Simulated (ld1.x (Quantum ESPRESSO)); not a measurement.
## Ra: excitation energies, all-electron against PAW

| Quantity | Value |
| --- | --- |
| Element | Ra |
| Generator | ld1.x (Quantum ESPRESSO) 7.5 |
| Type | PAW |
| Functional | PBE |
| Relativity | scalar-relativistic |
| Frozen core | [Xe] 4f14 5d10 |
| Valence charge | 10 |
| Reference configuration | 6s2 6p6 6d0 7s2 7p0 |
| Partial waves | 6s (bound): rcut 3.10, rcutus 3.35 bohr; 7s (bound): rcut 3.10, rcutus 3.35 bohr; 6p (bound): rcut 3.50, rcutus 3.70 bohr; 7p (bound, empty): rcut 3.50, rcutus 3.70 bohr; 6d (bound, empty): rcut 3.50, rcutus 4.45 bohr; 6d channel at 3.55 Ry: rcut 3.50, rcutus 4.45 bohr |
| Local potential | all-electron potential smoothed inside 3.30 bohr (lloc = -1) |
| Core correction | Bessel-smoothed model core, default radius (core density twice the valence density) |
| Augmentation charge | PSQ, inside the norm-conserving radii |

Energies are relative to the spin-unpolarised reference configuration 6s2 6p6 6d0 7s2 7p0; without spin polarisation the order of configurations can differ from experiment. Not all tests gave a result: test run stopped at test 5 of 7 (negative rho), 1 before it not solved. Left out of the table: 6s2 6p6 6d0 7s0 7p0 (solver errors, printed error -328 eV).

Its overlap operator is not positive definite in a basis up to 400 Ry (lowest eigenvalue s -0.01, p -1.31), so the file is unfit for use: the generalised eigenproblem breaks down once the basis is large enough, and its test numbers describe a broken file.

| valence configuration | charge | ΔE all-electron (eV) | error AE − PS (meV) |
| --- | --- | --- | --- |
| 6s2 6p6 6d0 7s1 7p0 | +1 | 5.445 | -0.5 |
| 6s2 6p6 6d0 7s1.5 7p0 | +0.5 | 2.169 | -0.4 |
| 6s2 6p6 6d1 7s1 7p0 | 0 | 1.981 | -54 |

Levels in the configuration 6s2 6p6 6d0 7s1 7p0:

| level | all-electron (eV) | pseudo (eV) |
| --- | --- | --- |
| 6s | -40.646 | -40.595 |
| 6p | -22.196 | -22.164 |
| 7s | -7.707 | -7.706 |

The ghost test of this file was not conclusive.

The calculation behind this took 3.8 s of wall time on one thread (processor not recorded).
